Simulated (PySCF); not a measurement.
Gas-phase reaction: 3 SnH₄ + 3 t-C₂H₂Cl₂ → 3 SnH₂Cl₂ + 2 C₃H₅ (allyl) + 2 H

Computed with PySCF (xtb for GFN2) and rigid-rotor harmonic-oscillator thermochemistry at 1 bar. S°(298 K) at PBE0/def2-TZVP differs from the NASA 1993 table for C₃H₅ (allyl) (-17 J/mol/K); whether the harmonic model or the table's entry is off was not settled. † marks an energy on the PBE0/def2-TZVP geometry and frequencies; other levels use their own. MP2 and CCSD(T) freeze the core. Open shells (unrestricted): C₃H₅ (allyl) (multiplicity 2), H (multiplicity 2); the rest are closed-shell singlets. GFN2 has no spin-polarisation term. Sn: scalar-relativistic def2 core potential, no spin-orbit coupling. SnH₂Cl₂: computed as isolated molecules; such fragments, hydroxides, amides, oligomers or adducts are transient or little studied in the gas. MP2 isn't extrapolated to the basis-set limit; its ΔH°(298 K) is -227.8 kJ in def2-SVP and -197.2 kJ in def2-TZVPP. CCSD(T) isn't extrapolated to the basis-set limit; its ΔH°(298 K) is -227.3 kJ in def2-SVP and -205.4 kJ in def2-TZVPP. The harmonic model lacks anharmonicity and excited electronic states, which grow with temperature; levels with a mode under 35 cm⁻¹ are left out. Soft modes under 120 cm⁻¹ make the harmonic entropy rough for SnH₂Cl₂. Warning, spin contamination: C₃H₅ (allyl) (CCSD(T)/def2-TZVPP†, MP2/def2-TZVPP†).

| level | ΔE electronic, kJ | ΔH°(298 K), kJ | ΔS°(298 K), J/K | ΔG°(1400 K), kJ |
|---|---|---|---|---|
| BLYP/def2-TZVP† | -223 | -214 | 134 | -425 |
| CCSD(T)/def2-TZVPP† | -215 | -205 | 134 | -417 |
| GFN2-xTB | 131 | 128 | 150 | -114 |
| M06-2X/def2-TZVP† | -312 | -303 | 134 | -514 |
| MP2/def2-TZVPP† | -206 | -197 | 134 | -408 |
| PBE/def2-SVP | -219 | -207 | 134 | -415 |
| PBE0/def2-SVP† | -267 | -258 | 134 | -469 |
| PBE0/def2-TZVP | -259 | -250 | 134 | -461 |
ΔH° is lowest at M06-2X/def2-TZVP† and highest at GFN2-xTB. No reference value is set beside these.
